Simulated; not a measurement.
Reactions of GeH₆SSi, SMILES `S[SiH2][GeH3]`.

Computed with an electronic-structure code on PBE0-D4/def2-TZVP structures; ΔE is electronic, products minus reactants. CCSD(T)/CBS adds triple-zeta CCSD(T) − MP2 to the extrapolated MP2 energy (def2 sets, frozen cores). This one scheme is used for every species. Functionals use def2-TZVPP. B3LYP here is the variant with VWN-RPA as its local correlation; programs differ in this. No spin–orbit coupling; open shells (•) take unrestricted orbitals. For Ga, Ge outer-core shells are correlated without core-valence functions, which leaves a few kJ/mol of doubt a bond. Scalar relativity is left out up to krypton. Each species was taken in one conformer, which may not be the lowest. Close contacts that the SMILES don't draw, and that count in the energies: Ga···O 2.32 Å in `C[CH](O)[GaH2]`; O···Ga 2.40 Å in `C[CH]([GaH2])O[SiH2][GeH3]`.

| reaction | r2SCAN-D4 (eV) | B3LYP-D4 (eV) | MP2/CBS(def2) (eV) |
| --- | --- | --- | --- |
| `S[SiH2][GeH3]` + H₂S → `S[SiH2]S` + GeH₄ | -0.45 | -0.43 | -0.50 |
| `S[SiH2][GeH3]` + H₂ → `[SiH3][GeH3]` + H₂S | 0.41 | 0.35 | 0.47 |
| `S[SiH2][GeH3]` + `NB(O)F` → `OB(F)[NH][GeH3]` + `[SiH3]S` | 0.12 | 0.08 | 0.02 |
| `S[SiH2][GeH3]` + `NC1=C[SiH2]1` → `[GeH3][NH]C1=C[SiH2]1` + `[SiH3]S` | 0.17 | 0.11 | 0.03 |
| `S[SiH2][GeH3]` + `N[SiH]1CN1` → `[GeH3][SiH]1CN1` + `N[SiH2]S` | 0.08 | 0.08 | 0.08 |
| `S[SiH2][GeH3]` + `N[CH](O)[GeH3]` → `O[SiH](S)[GeH3]` + `N[CH2][GeH3]` | -1.76 | -1.76 | -1.90 |
| `S[SiH2][GeH3]` + `C[CH](O)[GaH2]` → `C[CH]([GaH2])O[SiH2][GeH3]` + H₂S | -0.21 | -0.36 | -0.29 |
| `S[SiH2][GeH3]` + `BO[SiH2]S` → `BO[SiH2][GeH3]` + `S[SiH2]S` | 0.12 | 0.11 | 0.12 |
| `S[SiH2][GeH3]` → `[GeH3]`• + `[SiH2]S`• | 3.02 | 3.07 | 3.38 |
| `S[SiH2][GeH3]` + `C[O][AlH][NH2]` → `C[O][AlH][SiH2]S` + `[NH2][GeH3]` | 1.14 | 1.13 | 1.17 |

Q: Give the CCSD(T)/CBS values in the same order. (An estimate is asked.)

A: The calculation gave: -0.43, 0.37, 0.04, 0.07, 0.08, -1.81, -0.31, 0.12, 3.32, 1.12 eV.

Largest T1 diagnostic: 0.016, for `[SiH2]S`•.

Wall times of runs on species here (2 to 17 atoms): PBE0-D4/def2-TZVPP single point (26 runs), 0.05 to 8.5 s each on 2 to 4 threads, plus one NVIDIA H100 GPU for one of the runs; PBE0-D4/def2-TZVP vibrational analysis (19 runs), 0.15 s to 4.4 min each on 2 to 4 threads, plus one NVIDIA H100 GPU for one of the runs. They ran on various AMD EPYC, Arm Neoverse and Intel Xeon processors (where recorded). Some hosts and some GPUs were shared with other jobs. The program was a development build.
